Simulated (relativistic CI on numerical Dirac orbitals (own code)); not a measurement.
**Judd-Ofelt analysis for Cf³⁺**

These numbers are calculated, not measured: Dirac-Coulomb-Breit CI, separate exchange-only KLI orbitals for each configuration, a model potential for QED, valence Slater integrals scaled by 0.7 (own radial code, finite nucleus).

Configuration 5f⁹ alone, in intermediate coupling. Take Ω₂ = 6.9, Ω₄ = 5.04, Ω₆ = 0.79 (10⁻²⁰ cm²) and refractive index n = 1.74 as given. A_ED = 64π⁴e²ν³ n(n² + 2)²/[27h(2J + 1)] Σ Ω_λ |U^λ|², in Gaussian units with ν in cm⁻¹, and A_MD is n³ times the free-ion magnetic-dipole rate; a dash marks a rate that is forbidden or under 2 % of the level's free-ion decay.

Emitting level ⁶H°13/2 at 8278 cm⁻¹ (radiative decay alone: multiphonon quenching in a host is left out, and the level can lie too high or too low):

```
     To  ν (cm⁻¹)  U² squared  U⁴ squared  U⁶ squared  Free-ion A(M1) (s⁻¹)
⁶H°15/2      8278      0.1917      0.3500      0.4641                  24.2
 ⁴F°9/2      2219      0.1591      0.0209      0.2959                     -
⁶F°11/2      1692      0.0000      0.5423      0.2236                     -
```

(1) Give the rates, branching ratios and the radiative lifetime.

Results:

(1) The rates are:

| To | λ (nm) | A_ED (s⁻¹) | A_MD (s⁻¹) | β (%) |
| --- | --- | --- | --- | --- |
| ⁶H°15/2 | 1208 | 495 | 128 | 98.8 |
| ⁴F°9/2 | 4506 | 3.97 | 0 | 0.6 |
| ⁶F°11/2 | 5909 | 3.56 | 0 | 0.6 |

τ_rad = 1.59e-03 s. Computed level positions enter as ν³, so measured ones would change the rates. For the strongest line (1208 nm) and an assumed effective width Δλ = 44 nm (300 cm⁻¹), the Füchtbauer-Ladenburg formula σ = λ⁴A/(8πcn²Δλ) gives a peak emission cross-section of 1.3 × 10⁻²⁰ cm².

Time and hardware: the calculation behind this took 0.51 s of wall time on one thread (processor not recorded).
